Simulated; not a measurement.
Reaction (formal exchange of groups at the Si–Zn bond): `FC[SiH2][ZnH]` + CH₄ → `C[SiH2]CF` + `[ZnH2]`

Calculated with an electronic-structure code (gas phase, PBE0-D4/def2-TZVP geometries, no zero-point term in ΔE). CCSD(T)/CBS is the MP2 limit (def2-TZVPP, def2-QZVPP) plus CCSD(T) − MP2 in def2-TZVPP, frozen cores. This one scheme is used for every species. DFT in def2-TZVPP. HSE06 is defined as in plane-wave codes. Scalar relativity is left out up to krypton. One conformer a species, not always the lowest.

`FC[SiH2][ZnH]`:

Cartesian coordinates in Å:
```
F -1.276 -1.348 -0.719
C -0.833 -0.070 -1.067
Si 0.741 0.368 -0.081
Zn 0.491 -0.312 2.189
H -1.641 0.636 -0.850
H -0.660 -0.061 -2.147
H 0.940 1.839 -0.255
H 1.906 -0.294 -0.740
H 0.331 -0.757 3.671
```

CH₄:

```xyz
5

C     0.000    0.000    0.000
H     0.265    0.646    0.837
H     0.511    0.343   -0.899
H    -1.078    0.035   -0.159
H     0.301   -1.023    0.221
```

`C[SiH2]CF`:

```xyz
11

C    -0.237   -1.533    0.311
Si   -0.648    0.287    0.279
C     0.780    1.278   -0.478
F     1.066    0.806   -1.758
H    -1.073   -2.117    0.702
H     0.637   -1.726    0.938
H    -0.016   -1.887   -0.699
H    -1.879    0.536   -0.519
H    -0.857    0.822    1.655
H     1.691    1.189    0.125
H     0.538    2.344   -0.555
```

`[ZnH2]`:

Cartesian coordinates in Å:
```
Zn 0.000 0.000 0.000
H 0.180 -1.156 -1.008
H -0.180 1.156 1.008
```

```csv
level,ΔE (kcal/mol),difference from CCSD(T)/CBS
r2SCANh-D4,7.0,-0.1
HSE06-D4,8.2,1.1
revPBE,9.6,2.5
PBE0,8.3,1.2
CAM-B3LYP,6.2,-0.9
LC-ωPBE,6.2,-0.9
MP2/def2-SVP,8.2,1.1
CCSD/def2-SVP,9.1,2.0
HF/def2-QZVPP,5.4,-1.7
CCSD/CBS(def2),6.9,-0.2
CCSD(T)/CBS,7.1,0
```

Largest T1 diagnostic among the species: 0.016.

From PBE to PBE0 (25 % exact exchange), in def2-TZVPP and without D4, ΔE moves by −0.8 kcal/mol. Leaving LDA and LC-ωPBE aside and taking each functional with its dispersion term where it has one, the values, not all of them listed here, spread over 3.0 kcal/mol, from B97M-V to PBE-D4. LDA lies −1.8 kcal/mol from PBE without D4.

CCSD(T)/CBS has its own doubt, a few kJ/mol, so smaller differences from it don't rank the levels.

Wall times of runs on species here (3 to 11 atoms): PBE-D4/def2-TZVPP single point (4 runs), 0.3 to 3.5 s each on 2 to 4 threads; LC-wPBE/def2-TZVPP single point (3 runs), 1.6 to 3.6 s each on 2 to 4 threads; r2SCANh-D4/def2-TZVPP single point (4 runs), 0.7 to 7 s each on 2 to 4 threads; CCSD(T)/def2-QZVPP single point, 4.8 s on 2 threads; MP2/def2-QZVPP single point, 37 s on 2 threads; CCSD(T)/def2-TZVPP single point (2 runs), 0.55 s to 8.8 min each on 2 threads. They ran on Arm Neoverse V1 or Arm Neoverse V2 (where recorded). Some hosts were shared, so the times are rough. The program was a development build.
